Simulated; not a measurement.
Values are calculated unless marked as measured or tabulated.
Task: The nobelium ion No73+, configuration [Ar] 3d10 4s1. Code: a radial shooting solver on a logarithmic mesh with Libxc functionals. Model: Dirac Kohn-Sham, PBE, spin-unpolarised, spherical densities, finite nucleus; Fermi nuclear charge, rms radius 5.9 fm (estimated from 0.836 A^(1/3) + 0.57 fm). Some entries of the table are withheld. Estimate them.

| orbital | occ. | eigenvalue (eV) | <r> (bohr) | <r^2> (bohr^2) |
|---|---|---|---|---|
| 1s1/2 | 2 | (1) | 0.01162 | 0.0001929 |
| 2s1/2 | 2 | (2) | (3) | 0.002775 |
| 2p1/2 | 2 | -33290.04 | 0.03794 | 0.001855 |
| 2p3/2 | 4 | -26764.48 | 0.04955 | 0.002994 |
| 3s1/2 | 2 | -12355.43 | 0.1230 | 0.01746 |
| 3p1/2 | 2 | -11970.57 | 0.1144 | 0.01540 |
| 3p3/2 | 4 | -10354.53 | 0.1337 | 0.02076 |
| 3d3/2 | 4 | -9777.692 | 0.1142 | 0.01522 |
| 3d5/2 | 6 | -9465.060 | 0.1197 | 0.01659 |
| 4s1/2 | 1 | -6187.126 | 0.2423 | 0.06643 |

Result: 
(1) 1s1/2 eigenvalue (eV): -154658.3
(2) 2s1/2 eigenvalue (eV): -34143.34
(3) 2s1/2 <r> (bohr): 0.04773

Cost: the run behind this took 0.07 s of wall time on one thread (processor not recorded).
